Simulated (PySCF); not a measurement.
## Relativistic effects on the NMR shieldings of WS2(SMe)2 (C[S][W](=[S])(=[S])[S]C, C2H6S4W)

Geometry:
| atom | x (Å) | y (Å) | z (Å) |
| --- | --- | --- | --- |
| W1 | 0.174 | 0.051 | -1.669 |
| S2 | 2.196 | 0.310 | -1.037 |
| S3 | -0.059 | 0.099 | -3.777 |
| S4 | -1.098 | 1.785 | -0.827 |
| C5 | -0.426 | 2.083 | 0.845 |
| H6 | -0.541 | 1.199 | 1.486 |
| H7 | -1.005 | 2.913 | 1.272 |
| H8 | 0.636 | 2.356 | 0.776 |
| S9 | -0.544 | -2.030 | -0.981 |
| C10 | 0.087 | -2.170 | 0.727 |
| H11 | 1.185 | -2.192 | 0.721 |
| H12 | -0.307 | -3.113 | 1.131 |
| H13 | -0.266 | -1.342 | 1.355 |

Level of theory for the GIAO shieldings: PBE0/pcSseg-1 (x2c-TZVPall-2c with s functions decontracted on W, pcSseg-1 with s functions decontracted on S), gas phase, finite nuclei, structure from PBE0-D3(BJ)/def2-SVP (PySCF integrals, density fitting).

Equivalent atoms are averaged.

Isotropic shieldings, SFX2C-1e:
```
               atoms  σ (ppm)
                  W1    -2926
               S2/S3   -778.3
               S4/S9    219.3
              C5/C10    153.1
H6/H7/H8/H11/H12/H13    28.40
```

(1) Give the shieldings of the two-component calculation and the changes.

(2) How much does spin–orbit coupling lower the total energy, and what happens to the HOMO–LUMO gap?

Results:

(1) 
```csv
atoms,place against the nearest atom past Zn,spin change,"σ, full (ppm)"
W1,itself,+3176,250
S2/S3,bonded,+26.1,-752.2
S4/S9,bonded,+48.6,267.8
C5/C10,2 bonds away,+2.4,155.6
H6/H7/H8/H11/H12/H13,3 bonds away,-0.57,27.83
```

Spin change: spin–orbit X2C less spin-free X2C; at a heavy nucleus it also holds the spin-dependent field terms, which shield all compounds of the element alike (a few ppm at F already). Among H and C the largest spin change is at C5/C10 (2 bonds away): shielded by 2.4 ppm, so its chemical shift falls against a spin-free estimate.

(2) With screened-nuclear spin–orbit coupling the energy falls by 323.4 eV, nearly all of it in the cores of the heavy atoms; the gap goes from 4.17 to 4.14 eV.

Of two timed runs behind this (inputs of 13 atoms), the shorter took 5.1 min of wall time and the longer 23 min, on one thread of Arm Neoverse V2. The hosts were shared with other jobs, which can slow a run.
